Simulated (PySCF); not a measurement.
## Calculated NMR parameters of C=N[C@@H]1C=CCC[Si@@H]1Cl

| Property | Result |
| --- | --- |
| Formula | C6H10ClNSi |
| SMILES | C=N[C@@H]1C=CCC[Si@@H]1Cl |
| Point group of the computed structure | C1 |
| Degrees of unsaturation | 3 |
| Carbon signals | 6 |
| Proton signals | 10 |

Numbering as in the mapped SMILES `[CH2:1]=[N:2][C@@H:3]1[CH:4]=[CH:5][CH2:6][CH2:7][Si@@H:8]1[Cl:9]`. Hydrogens are named by the atom that carries them. Ha(C1) is cis to C3; Ha(C6), Ha(C7) are cis to N2 on the ring; Hb(C1) is trans to C3; Hb(C6), Hb(C7) are trans to N2 on the ring.

- shielding tensors at PBE0/pcSseg-1 (GIAO)
- coordinates at the GFN2-xTB level
- run in PySCF 2.14
- relativity neglected, no solvent, one computed conformer

Scale: TMS for 1H, 13C, 29Si; 15N vs NH3 (reference shieldings calculated alike).

| carbon | δC, type | δH (multiplicity) | HMBC from (2–3 bonds) | span of the C tensor (ppm) |
| --- | --- | --- | --- | --- |
| C1 | 152.5, CH2 | Ha(C1) 7.73 (d); Hb(C1) 7.29 (d) | H(C3) | 183 |
| C3 | 67.3, CH | 3.63 (m) | Ha(C1), Hb(C1), H(C4), H(C5), H(Si8), Hb(C7), Ha(C7) | 44 |
| C4 | 142.2, CH | 6.60 (m) | H(C5), H(Si8), H(C3), Ha(C6), Hb(C6) | 209 |
| C5 | 135.6, CH | 6.35 (m) | H(C4), H(C3), Ha(C6), Hb(C6), Hb(C7), Ha(C7) | 220 |
| C6 | 25.2, CH2 | Hb(C6) 1.87 (m); Ha(C6) 2.55 (m) | H(C4), H(C5), H(Si8), Hb(C7), Ha(C7) | 22 |
| C7 | 17.2, CH2 | Ha(C7) 0.90 (m); Hb(C7) 1.23 (m) | H(C5), H(Si8), H(C3), Ha(C6), Hb(C6) | 29 |

Other nuclei:
```tsv
atoms	nucleus	environment	δ (ppm)	σ (ppm)
H(Si8)	1H	hydrogen on a silicon bonded to 2 C, Cl, in a 6-membered ring	5.03	26.68
Si8	29Si	silicon bonded to 2 C, Cl, H, in a 6-membered ring	7.3	341.9
N2	15N	imine nitrogen	413.2	-145.5
```

- Carbon types of the structure: 3 × CH, 3 × CH2, leaving 1 H on heteroatoms.
- δC 152.5: C=N carbon.
- δC 142.2, 135.6: alkene CH; the olefinic region.
- δC 67.3: allylic sp3 CH bonded to N and Si; deshielded by the electronegative neighbour.
- δH 6.60, 6.35: hydrogen on an alkene CH; attached to an sp2 carbon and in the plane of the double bond.
- δH 2.55, 1.87: hydrogen on an allylic sp3 CH2; allylic position.

Shifts are as computed. Against solution values, carbons near 30 ppm lie about +3 ppm off and those near 130 ppm about +5 ppm. Of 1309 compounds with measured shifts, 239 miss one by over three times the rms of a fit or turn the order of signals round; such compounds aren't used in these exercises. Experimental scales use liquid or dissolved standards, which lie at an offset from isolated NH3 (liquid NH3: subtract about 20 ppm). Unscaled 15N shifts of sp2 nitrogen come out 20 to 40 ppm too high even then. Multiplicities follow the n + 1 count of equivalent neighbours, as no J values were calculated; m marks all less simple cases, F and P coupling included.

Run time: the PBE0/pcSseg-1 NMR shielding run behind this (19 atoms in its input) took 2.3 min (wall time) on one thread of Intel Xeon at 2.5 GHz, with a peak memory of 1 GiB. The host was shared, so the time is rough.
